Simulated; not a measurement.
Es+, 98 electrons, occupied as [Xe] 4f14 5d10 5f11 6s1 6p6 7s1 7p1 (not the ground configuration).

All-electron calculation, Dirac Kohn-Sham, PBE, spin-unpolarised, spherical densities, point nucleus; open shells are shared between the two j in proportion to 2j + 1. Program: a radial shooting solver on a logarithmic mesh with Libxc functionals.

Energy parts (eV):
| part | energy |
|---|---|
| total | -925310.50 |
| kinetic | 1190892.68 |
| electron-nucleus | -2441248.65 |
| Hartree | 340014.43 |
| exchange-correlation | -14968.96 |

Orbitals (lengths in bohr, moments of r in powers of bohr; <r^-3> diverges for s and p1/2; r(max) is where P^2 peaks):
\begin{tabular}{lrrrr}
orbital & occ. & eigenvalue (eV) & <r^-3> & r(max) \\ \hline
1s1/2 & 2 & -138986.6 & - & 0.007033 \\
2s1/2 & 2 & -26716.91 & - & 0.04315 \\
2p1/2 & 2 & -25806.13 & - & 0.03012 \\
2p3/2 & 4 & -20248.30 & 46280 & 0.04002 \\
3s1/2 & 2 & -6906.564 & - & 0.1224 \\
3p1/2 & 2 & -6495.568 & - & 0.1128 \\
3p3/2 & 4 & -5190.162 & 11860 & 0.1323 \\
3d3/2 & 4 & -4564.931 & 2127 & 0.1011 \\
3d5/2 & 6 & -4312.655 & 1562 & 0.1062 \\
4s1/2 & 2 & -1841.636 & - & 0.2716 \\
4p1/2 & 2 & -1653.097 & - & 0.2670 \\
4p3/2 & 4 & -1300.366 & 3260 & 0.3039 \\
4d3/2 & 4 & -1008.526 & 557.4 & 0.2906 \\
4d5/2 & 6 & -945.6786 & 397.3 & 0.3008 \\
4f5/2 & 6 & -561.1247 & 102.5 & 0.2516 \\
4f7/2 & 8 & -543.7845 & 94.92 & 0.2560 \\
5s1/2 & 2 & -431.2249 & - & 0.5538 \\
5p1/2 & 2 & -354.2917 & - & 0.5660 \\
5p3/2 & 4 & -263.8845 & 830.2 & 0.6398 \\
5d3/2 & 4 & -152.7686 & 121.2 & 0.6786 \\
5d5/2 & 6 & -139.3879 & 84.74 & 0.7018 \\
6s1/2 & 1 & -71.2448 & - & 1.162 \\
6p1/2 & 2 & -48.2885 & - & 1.258 \\
6p3/2 & 4 & -33.8002 & 124.3 & 1.466 \\
5f5/2 & 4.71429 & -18.9029 & 11.59 & 0.8378 \\
5f7/2 & 6.28571 & -17.0455 & 10.37 & 0.8553 \\
7s1/2 & 1 & -11.8992 & - & 2.903 \\
7p1/2 & 0.333333 & -7.7872 & - & 3.530 \\
7p3/2 & 0.666667 & -6.3632 & 12.86 & 4.126 \\
\end{tabular}

The highest occupied level is 7p3/2 at -6.363 eV. Summed over all electrons, <r^2> = 84.06 bohr^2, which gives a Langevin (diamagnetic) susceptibility term of -66.6 x 10^-6 cm^3/mol.

The calculation behind this took 0.33 s of wall time on one thread (processor not recorded).
